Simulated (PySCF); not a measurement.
## Correlation energy of Cm⁷²⁺ (curium, charge +72)

[Ar] 3d6, high-spin 5D determinant. Calculation: PySCF 2.14, in an uncontracted even-tempered set (17 s from 24 bohr⁻², ratio 2.5; 13 p from 31 bohr⁻², ratio 2.5; 7 d from 31 bohr⁻², ratio 2.5; 4 f from 120 bohr⁻², ratio 2.7; 3 g from 170 bohr⁻², ratio 2.7); scalar relativity by spin-free X2C-1e. Frozen: [Ne]; 14 electrons correlated; the 27 highest virtual orbitals of each spin left out.

MP2 pair energies summed by pair of shells (mhartree):

```csv
pair,energy,share (%)
3p-3d,-239.05,42.0
3d-3d,-129.31,22.7
3p-3p,-106.39,18.7
3s-3p,-46.48,8.2
3s-3d,-42.21,7.4
3s-3s,-6.09,1.1
```

Total MP2 correlation energy: -569.52 mhartree.

At this charge the one-electron X2C treatment keeps the bare 1/r₁₂, with no two-electron picture change or Breit term. The effect here is smaller than on the frozen 1s shell; and a scalar Hamiltonian misses the large spin-orbit splitting of the p shells, which matters for ns² → np² pairs.

Spin-orbit coupling is strong in this species, so the high-spin LS determinant is a model state.
